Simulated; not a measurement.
Results at the PBE0-D4/def2-TZVP geometry: size of the dipole moment (PBE/def2-TZVPP) 0.33 D; HOMO energy (PBE0/def2-TZVPP) -6.20 eV; LUMO energy (ωB97M-V/def2-TZVPP) 1.05 eV.

**Question.** Which molecule gave them?
A. `C[N]1C[CH2][AlH]1`
B. `N/C=C/[CH2][AlH2]`
C. `CN[SiH](N)N`
D. `C/C=[C](\N)[AlH2]`

**Answer.** A. The others give `CN[SiH](N)N`: 1.38, -6.52, 2.45; `C/C=[C](\N)[AlH2]`: 1.83, -5.90, 0.27; `N/C=C/[CH2][AlH2]`: 2.56, -5.85, 1.26.

Wall-clock times of runs on species here: PBE0-D4/def2-TZVP vibrational analysis (2 runs), 2.7 to 3.2 min each. They ran on 4 threads (processor not recorded). Development build of the program.
